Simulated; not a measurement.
Two structures of CH₆BF₂N, closed shell, reached by relaxing down either side of one saddle point (PBE0-D4/def2-TZVP). Energies are electronic, without zero-point energy. Program: an electronic-structure code. Basis: def2-TZVPP and def2-QZVPP. Cores are frozen in the correlated methods. Extrapolation: Hartree–Fock as exp(−7.88 √X), correlation as X^−2.97. First:

```tsv
atom	x (Å)	y (Å)	z (Å)
B1	0.5096	-0.3280	-0.2850
C2	-0.9975	-0.5996	-0.7258
F3	1.3145	0.2607	-1.2487
F4	1.1453	-1.3874	0.3447
H5	0.1290	1.7210	0.5988
N6	0.5213	0.8460	0.9301
H7	-1.4874	0.2886	-1.1378
H8	-1.6182	-0.9816	0.0912
H9	-1.0082	-1.3595	-1.5122
H10	1.4885	1.0037	1.1995
H11	0.0029	0.5360	1.7452
```

Second:

B1  (1.535, -0.228, 0.320)
C2  (-1.776, -0.305, -0.896)
F3  (1.877, 0.004, -0.943)
F4  (1.316, -1.490, 0.677)
H5  (-1.371, 0.365, -0.137)
N6  (1.415, 0.812, 1.238)
H7  (-2.151, 0.282, -1.734)
H8  (-2.590, -0.888, -0.466)
H9  (-0.995, -0.979, -1.247)
H10  (1.580, 1.770, 0.990)
H11  (1.162, 0.656, 2.197)
(Å)

**Question.** Which bonds change from the first to the second?

**Answer.** CH₃BF₂ ([CH3][B]([F])[F]) + NH₃ → BNH₂F₂ ([NH2][B]([F])[F]) + CH₄; bonds formed: C2–H5; dative contacts that become bonds: B1–N6; bonds broken: B1–C2, H5–N6.

**Question.** Give the saddle point's structure and its height above each. (To be estimated.)

**Answer.** The calculation gives: 198.9 kJ/mol above the first and 241.4 kJ/mol above the second (CCSD(T) at an estimated basis limit (MP2 extrapolated from triple and quadruple zeta, plus CCSD(T) − MP2 in triple zeta)).
```
11
angstrom
B 0.6977 -0.3377 -0.0700
C -1.0573 -0.3073 -0.6493
F 1.4529 -0.0357 -1.1566
F 0.8816 -1.5584 0.4941
H -0.4521 0.4963 0.3013
N 0.6491 0.8138 0.9753
H -1.4120 0.5183 -1.2709
H -1.8546 -0.6616 0.0082
H -0.8134 -1.1299 -1.3237
H 1.1611 1.6531 0.7473
H 0.7468 0.5490 1.9443
```

The T1 diagnostic stays at or below 0.011. The end structure is not quite a true minimum (one mode of 44i cm⁻¹).

The step is the kind of exchange with an N–H group that builds nitride films in atomic layer and chemical vapour deposition.

Labels in which every atom is bracketed show which atoms are joined, not bond orders.

For scale, one of the runs: CCSD(T)/def2-TZVPP, 239 basis functions, launched by `dft run in.yaml --threads 4 --pin off --events-out ev --progress --plain --max-ram 9574MiB`. Time: 4.7 min of wall clock on 4 CPU threads of an AMD EPYC; the host was shared. Peak host memory: 5 GiB.
